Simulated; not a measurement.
A basis-limit estimate, worked out

An elementary step of CH₅Cl₃Si, closed shell (SiHCl₃ ([Cl][SiH]([Cl])[Cl]) + CH₄ → CH₄Cl₂Si ([CH3][SiH]([Cl])[Cl]) + HCl; bonds formed: Si1–C7, Cl2–H6; bonds broken: Si1–Cl2, H6–C7). “Start” is the structure reached by relaxing down from the saddle towards the reactants; PBE0-D4/def2-TZVP structures. The saddle:

```
10
angstrom
Si -0.3131 0.3093 -0.8968
Cl 2.0035 1.0970 -0.6152
Cl 0.3107 -1.0147 -2.3035
Cl -2.3206 -0.2842 -0.7037
H -0.5479 1.7351 -1.1163
H 0.9113 0.2311 0.4157
C 0.0418 -0.3877 1.0685
H -0.7414 0.1738 1.5711
H 0.9065 -0.4509 1.7470
H -0.2508 -1.4089 0.8332
```

Program: an electronic-structure code. Basis: def2-TZVPP and def2-QZVPP. Cores are frozen in the correlated methods.

Energies in eV:

| quantity | saddle | start |
| --- | --- | --- |
| Hartree–Fock, triple zeta (X = 3) | -46485.19777 | -46489.00645 |
| Hartree–Fock, quadruple zeta (X = 4) | -46486.54323 | -46490.35379 |
| MP2 correlation, X = 3 | -24.89891 | -24.01516 |
| MP2 correlation, X = 4 | -27.16889 | -26.24201 |
| CCSD(T) correlation, X = 3 | -27.81906 | -27.02415 |

Work out the barrier at the basis limit: extrapolate Hartree–Fock as E(X) = E∞ + A exp(−7.88 √X) and the MP2 correlation as E(X) = E∞ + B X^−2.97 (the exponents that Neese and Valeev fitted for def2-TZVPP and QZVPP), then add CCSD(T) − MP2 in triple zeta.

Each step is linear, so take the differences first (saddle − start): Hartree–Fock 3.80868 (X = 3) and 3.81056 (X = 4); MP2 correlation -0.88375 and -0.92688; CCSD(T) correlation -0.79491.
Two points give E∞ = E(4) + w [E(4) − E(3)], with w = 1/(exp(7.88 (2 − √3)) − 1) = 0.1377 for Hartree–Fock and w = 1/((4/3)^2.97 − 1) = 0.7407 for the correlation.
Hartree–Fock: 3.81056 + 0.1377 × 0.00188 = 3.8108 eV.
MP2 correlation: -0.92688 + 0.7407 × (-0.04313) = -0.9588 eV.
CCSD(T) − MP2: -0.79491 − (-0.88375) = 0.0888 eV.
Sum: 3.8108 + (-0.9588) + 0.0888 = 2.9408 eV, or 67.82 kcal/mol. Plain CCSD(T) in triple zeta gives 3.0138 eV, so the larger basis shifts the result by -0.0730 eV.

T1 diagnostic: at most 0.010.

Labels in which every atom is bracketed show which atoms are joined, not bond orders.

For scale, one of the runs: CCSD(T)/def2-TZVPP, 269 basis functions, launched by `dft run in.yaml --threads 8 --pin off --events-out ev --progress --plain --max-ram 19148MiB`. Hardware: 8 CPU threads of an Arm Neoverse V2, shared host. Wall time 100 s; peak host memory 6.3 GiB.
